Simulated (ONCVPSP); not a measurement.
PBE ONCV dataset for Zn (Z = 30), scalar-relativistic all-electron reference.

Zn (Z = 30), optimised norm-conserving Vanderbilt (ONCV), made with ONCVPSP 4.0.1 (PBE, scalar-relativistic). Core [Ar], reference 3d10 4s1.5 (charge +0.5). Waves: 4s: rc 1.50 bohr, ncon 4, nbas 9, qcut 5.3 1/bohr, 2 projectors, debl 0.8 Ha; p scattering state at 0.27 Ha: rc 1.35 bohr, ncon 5, nbas 10, qcut 7.1 1/bohr, 2 projectors, debl 3.3 Ha; 3d: rc 0.70 bohr, ncon 4, nbas 7, qcut 13.4 1/bohr, 1 projector. Local part: polynomial inside 0.70 bohr (lpopt 5, dvloc0 0 Ha). Core correction: Teter function, fcfact 1.75, rcfact 1.55.

All-electron outer shells of the reference configuration (PBE, scalar-relativistic, ld1.x):

| shell | level (eV) | outermost node (bohr) | outermost maximum (bohr) |
| --- | --- | --- | --- |
| 3p | -88.02 | 0.25 | 0.59 |
| 3d | -14.74 | – | 0.57 |
| 4s | -9.84 | 0.85 | 2.04 |

(1) Does the generator finish with these settings?

Answers

(1) No. ONCVPSP 4.0.1 stopped with "optimize: ERROR ps0norm > uunorm, code will stop": the continuity conditions at rc already need more norm inside rc than the all-electron wave has, so norm conservation cannot be met. It happened in the s channel.

Run time: the ONCVPSP run behind this lasted 0.45 s of wall time on one thread (processor not recorded).
